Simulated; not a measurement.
The aim was a calculation of C₆H₁₃Te (SMILES C[C](C)[Te]C(C)C), doublet, at a GFN2-xTB geometry (all electrons, no relativity) with PBE0/STO-3G.

Here is a job for the program.
Input:
```yaml
crystal:
  atoms:
    - {symbol: C, position_ang: [1.90442455, 1.69509905, -0.32104343]}
    - {symbol: C, position_ang: [1.53972114, 0.28294296, -0.63548095]}
    - {symbol: C, position_ang: [2.64828864, -0.56475932, -1.16437477]}
    - {symbol: Te, position_ang: [-0.00658887, -0.68511356, 0.39846935]}
    - {symbol: C, position_ang: [-1.47347174, 0.93793246, 0.15620494]}
    - {symbol: C, position_ang: [-1.68002954, 1.24172412, -1.31324516]}
    - {symbol: C, position_ang: [-2.76631436, 0.52613345, 0.83167713]}
    - {symbol: H, position_ang: [2.32452376, 2.17735098, -1.20592601]}
    - {symbol: H, position_ang: [1.04520508, 2.27358478, 0.00899898]}
    - {symbol: H, position_ang: [2.66913204, 1.74483278, 0.46238264]}
    - {symbol: H, position_ang: [2.29899169, -1.56540022, -1.40960968]}
    - {symbol: H, position_ang: [3.46966135, -0.65736235, -0.44571269]}
    - {symbol: H, position_ang: [3.06570104, -0.10953423, -2.06471053]}
    - {symbol: H, position_ang: [-1.07078119, 1.81657279, 0.66124310]}
    - {symbol: H, position_ang: [-0.73572648, 1.48936191, -1.79340929]}
    - {symbol: H, position_ang: [-2.11062245, 0.38190962, -1.82307773]}
    - {symbol: H, position_ang: [-2.36006458, 2.08578787, -1.43282839]}
    - {symbol: H, position_ang: [-3.50441316, 1.32405857, 0.75012782]}
    - {symbol: H, position_ang: [-3.17796298, -0.36544627, 0.36214872]}
    - {symbol: H, position_ang: [-2.60673523, 0.31575237, 1.88754025]}
basis:
  gaussian:
    orbitals: STO-3G
hamiltonian:
  xc: pbe0
magnetization: {spin_polarized: true, initial_magnetization: 1}
```

It wrote (shortened):

```
Error: YAML parse error: error: line 2 column 3: crystal: missing field `lattice` (a structure is typed as `lattice` and `atoms`, a molecule's as `atoms` in Å alone, or read from a run's directory, `checkpoint`)
 --> <input>:2:3
  |
1 | crystal:
2 |   atoms:
  |   ^ crystal: missing field `lattice` (a structure is typed as `lattice` and `atoms`, a molecule's as `atoms` in Å alone, or read from a run's directory, `checkpoint`)
3 |     - {symbol: C, position_ang: [1.90442455, 1.69509905, -0.3210434…
4 |     - {symbol: C, position_ang: [1.53972114, 0.28294296, -0.6354809…
  |
```

Problem. Find the mistake and give the fix.

Solution. periodic was left out. The program stops before any SCF cycle: `Error: YAML parse error: error: line 2 column 3: crystal: missing field 'lattice' (a structure is typed as 'lattice' and 'atoms', a molecule's as 'atoms' in Å alone, or read from a run's directory, 'checkpoint')`. Mend: periodic: [false, false, false].
```diff
 crystal:
+  periodic: [false, false, false]
   atoms:
```
The mended run converges to -6782.30523 Eh.
